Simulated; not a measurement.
`C[O][Ga]([SH])[O][SiH3]` and `C[O][Ga]([SH])[O]C` differ in one atom or group.

PBE0-D4/def2-TZVP geometries, multiplicity 1. Each molecule was computed in one conformer, which needn't be the lowest.

Scalar relativity is left out up to krypton.

| property | `C[O][Ga]([SH])[O][SiH3]` |
| --- | --- |
| LUMO energy (B3LYP/def2-TZVPP) / eV | -1.32 |
| size of the dipole moment (ωB97M-V/def2-TZVPP) / D | 1.13 |
| HOMO energy (ωB97M-V/def2-TZVPP) / eV | -10.10 |
| HOMO–LUMO gap (PBE/def2-TZVPP) / eV | 4.54 |
| HOMO–LUMO gap (B3LYP/def2-TZVPP) / eV | 6.29 |
| size of the dipole moment (PBE/def2-TZVPP) / D | 1.16 |

(1) Give the same properties after the change, and the shifts. (Best estimate.)

Answers

(1) Computed: 
```
                                          property  `C[O][Ga]([SH])[O]C`  shift
               LUMO energy (B3LYP/def2-TZVPP) / eV                 -1.00   0.32
size of the dipole moment (ωB97M-V/def2-TZVPP) / D                  0.46  -0.67
             HOMO energy (ωB97M-V/def2-TZVPP) / eV                 -9.96   0.14
               HOMO–LUMO gap (PBE/def2-TZVPP) / eV                  4.64   0.10
             HOMO–LUMO gap (B3LYP/def2-TZVPP) / eV                  6.45   0.16
    size of the dipole moment (PBE/def2-TZVPP) / D                  0.43  -0.73
```

With PBE0 the HOMO rises by 0.15 eV and the LUMO rises by 0.35 eV, so the gap widens by about 0.20 eV. PBE moves the HOMO by 0.23 eV and ωB97M-V by 0.14 eV. Dipoles are sizes alone; their direction can turn.

B3LYP here is the variant with VWN-RPA as its local correlation; programs differ in this.

Positive LUMOs are unbound, so they and the gaps depend on the basis.

Wall-clock times of runs on species here (13 atoms): PBE0-D4/def2-TZVPP single point (2 runs), 2.7 to 3.8 s each; wB97M-V/def2-TZVPP single point (2 runs), 3.4 to 7 s each; PBE0-D4/def2-TZVP relaxation (2 runs), 92 s to 2.3 min each. They ran on one NVIDIA H100 GPU, with 2 threads of AMD EPYC 7R13. The hosts and some GPUs were shared with other jobs. The program was a development build.
